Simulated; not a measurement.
Reactions of C₂H₈AlClSi, SMILES `[SiH3][AlH][CH2]CCl`.

Gas-phase electronic energies from the program, PBE0-D4/def2-TZVP geometries. CCSD(T)/CBS adds triple-zeta CCSD(T) − MP2 to the extrapolated MP2 energy (def2 sets, frozen cores). This one scheme is used for every species. DFT in def2-TZVPP. One conformer a species, not always the lowest. Close contacts that the SMILES don't draw, and that count in the energies: H···Al 1.82 Å in `[AlH2][SiH2][O][AlH][SiH3]`.

```
                                                                       reaction  CCSD(T)/CBS(def2) (kJ/mol)
                  `[SiH3][AlH][CH2]CCl` + ethane → `CCCCl` + `[CH3][AlH][SiH3]`                         -11
`[SiH3][AlH][CH2]CCl` + `O[SiH2][AlH2]` → `[AlH2][SiH2][O][AlH][SiH3]` + `CCCl`                           ?
    `[SiH3][AlH][CH2]CCl` + `FB[SiH2]S` → `FB(CCl)[SiH2]S` + `[CH3][AlH][SiH3]`                         -56
               `[SiH3][AlH][CH2]CCl` + silanol → `[SiH3]OCCCl` + `[AlH2][SiH3]`                           ?
         `[SiH3][AlH][CH2]CCl` + dimethyl ether → `CO[CH2][AlH][SiH3]` + `CCCl`                          15
            `[SiH3][AlH][CH2]CCl` + `[SiH3]S` → `[SiH3][AlH][S][SiH3]` + `CCCl`                        -141
```

Task: Fill in the missing values. (An estimate is asked.)

Result: Computed: `[SiH3][AlH][CH2]CCl` + `O[SiH2][AlH2]` → `[AlH2][SiH2][O][AlH][SiH3]` + `CCCl`: -224.5 kJ/mol; `[SiH3][AlH][CH2]CCl` + silanol → `[SiH3]OCCCl` + `[AlH2][SiH3]`: +81.9 kJ/mol.

Largest T1 diagnostic: 0.015, for `[AlH2][SiH2][O][AlH][SiH3]`.

Wall times of runs on species here (6 to 14 atoms): PBE0-D4/def2-TZVPP single point (16 runs), 0.65 to 7 s each; PBE0-D4/def2-TZVP relaxation (16 runs), 2.7 s to 1.7 min each; CCSD(T)/def2-TZVPP single point (16 runs), 5.5 s to 18 min each; PBE0-D4/def2-TZVP vibrational analysis (12 runs), 20 s to 5 min each. They ran on 2 to 4 threads of various Arm Neoverse processors (where recorded). Some hosts were shared with other jobs. The program was a development build.
